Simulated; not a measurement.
Input (PBE0/def2-TZVPD):

Input:
```yaml
crystal:
  periodic: [false, false, false]
  atoms:
    - {symbol: Nb, position_ang: [0.25518213, 0.01137352, 0.33113971]}
    - {symbol: O, position_ang: [1.66745752, -0.74959079, -0.27256221]}
    - {symbol: O, position_ang: [-0.49293576, -1.09630023, 1.40418347]}
    - {symbol: Cl, position_ang: [-1.16815539, 0.84122434, -1.33115871]}
basis:
  gaussian:
    orbitals: def2-TZVPD
hamiltonian:
  xc: {name: PBE0}
output: {forces: true}
```

Output:

```
Functional definition: PBE0
integrals: 0.09 GiB planned
1047 factors; their error is unknown
mean field: 0.74 GiB planned
mean field evaluation 1: about -18146.1911 eV, gradient 1.0e2 eV
mean field evaluation 2: about -17815.0533 eV, gradient 3.7e2 eV
mean field evaluation 4: about -18164.1055 eV, gradient 1.2e1 eV
mean field evaluation 8: about -18164.4033 eV, gradient 2.8e-1 eV
mean field evaluation 16: about -18164.4679 eV, gradient 7.4e-4 eV
mean field -18164.46790517 eV, -667.5318831963 hartree, gradient 4.5e-5 eV, S^2 0.000000; 0 other end points of the search recorded, 0 dependent functions left out
the calculation of the forces begins
reference -18164.46795481 eV, -667.5318850207 hartree; 23, 23 occupied and 143, 143 virtual orbitals, 1047 factors
Total energy: -18164.46795481 eV, -667.5318850207 hartree
Atom 0 at     0.255182     0.011374     0.331140 Å, force     0.105378    -0.686815    -0.006242 eV/Å
Atom 1 at     1.667458    -0.749591    -0.272562 Å, force    -0.593243     0.315194     0.262950 eV/Å
Atom 2 at    -0.492936    -1.096300     1.404183 Å, force     0.324057     0.462406    -0.448994 eV/Å
Atom 3 at    -1.168155     0.841224    -1.331159 Å, force     0.163808    -0.090785     0.192286 eV/Å
Dipole moment:     0.185200     0.831088     0.410468 e Å
```
